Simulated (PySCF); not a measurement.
[(E)-2-silylethenyl]silane (C2H8Si2), SMILES [SiH3]/C=C/[SiH3]. Heavy atoms are numbered as in [SiH3:1]/[CH:2]=[CH:3]/[SiH3:4]. Hydrogens are named by the atom that carries them.

Coordinates come from a PBE0-D3(BJ)/def2-SVP optimisation.

Computed with PBE/def2-TZVP (PySCF).

Atomic charges (e), one atom of each kind:

```csv
atom,Mulliken,meta-Löwdin,IAO
Si1 (SiH3),0.15,0.42,0.56
C2 (CH),-0.19,-0.31,-0.39
H on Si1,-0.03,-0.08,-0.11
H on C2,0.11,0.12,0.15
```

**Question.** Give the Mayer and Wiberg (Löwdin basis) orders of the bonds. (The exact figures need the calculation; the answer reports its results.)

**Answer.** 
```json
[
 {"bond": "Si1–C2", "Mayer": "1.00", "Wiberg": "1.18"},
 {"bond": "C2–C3", "Mayer": "1.87", "Wiberg": "2.10"},
 {"bond": "C3–Si4", "Mayer": "1.00", "Wiberg": "1.18"}
]
```
